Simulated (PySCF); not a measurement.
# Two-component Hartree-Fock for U(60+) (uranium, charge +60)

Start: [Ar] 3d10 4s2 4p2; 4p1/2 filled at m_j = -1/2, +1/2. Calculated with PySCF 2.14 in an even-tempered Gaussian basis (16 s from 11 bohr⁻², ratio 2.8; 14 p from 14 bohr⁻², ratio 2.8; 8 d from 24 bohr⁻², ratio 2.8; 4 f from 57 bohr⁻², ratio 3): generalised Hartree-Fock with the X2C-1e Hamiltonian and a Gaussian nucleus; one run each with spin-orbit coupling (SO) switched off, then screened by Boettger's factors.

| spinor shell | electrons | ε, spin-free (eV) | ε, screened SO (eV) | weight of nominal j (screened SO) | rms radius, screened SO (bohr) |
| --- | --- | --- | --- | --- | --- |
| 1s1/2 | 2 | -119977.1 | -119887.2 | 1.000 | 0.0153 |
| 2s1/2 | 2 | -25514.6 | -25481.9 | 1.000 | 0.0618 |
| 2p1/2 | 2 | -21863.9 | -24694.1 | 1.000 | 0.0517 |
| 2p3/2 | 4 | -21863.9 | -20845.2 | 1.000 | 0.0612 |
| 3s1/2 | 2 | -9010.8 | -8996.5 | 1.000 | 0.156 |
| 3p1/2 | 2 | -7972.6 | -8655.1 | 1.000 | 0.148 |
| 3p3/2 | 4 | -7972.6 | -7713.5 | 1.000 | 0.165 |
| 3d3/2 | 4 | -7086.4 | -7193.6 | 1.000 | 0.142 |
| 3d5/2 | 6 | -7086.4 | -7000.2 | 1.000 | 0.147 |
| 4s1/2 | 2 | -4342.8 | -4338.0 | 1.000 | 0.322 |
| 4p1/2 | 2 | -3988.3 | -4204.5 | 1.000 | 0.311 |

```csv
quantity,spin-free,screened SO
E (hartree),-24938.43625,-25035.17232
M_J,0,0
⟨J²⟩,2.000,0.000
⟨L²⟩,2.000,1.441
⟨S²⟩,2.000,1.441
```

Breit and QED terms are absent; they matter most for the inner s and p1/2 levels.

Densities and radii are taken from the X2C orbitals without a picture-change correction, which distorts them close to the nucleus.

Without spin-orbit coupling the j labels of p, d and f shells carry no meaning; the spin-free column gives the mean over the occupied spinors of each nl shell.

Of two timed runs behind this, the shorter took 4.8 s of wall time and the longer 9.9 s, on one thread of Intel Xeon 6975P-C. The hosts were shared with other jobs, which can slow a run. Work shared with other runs, such as the integrals, isn't counted.
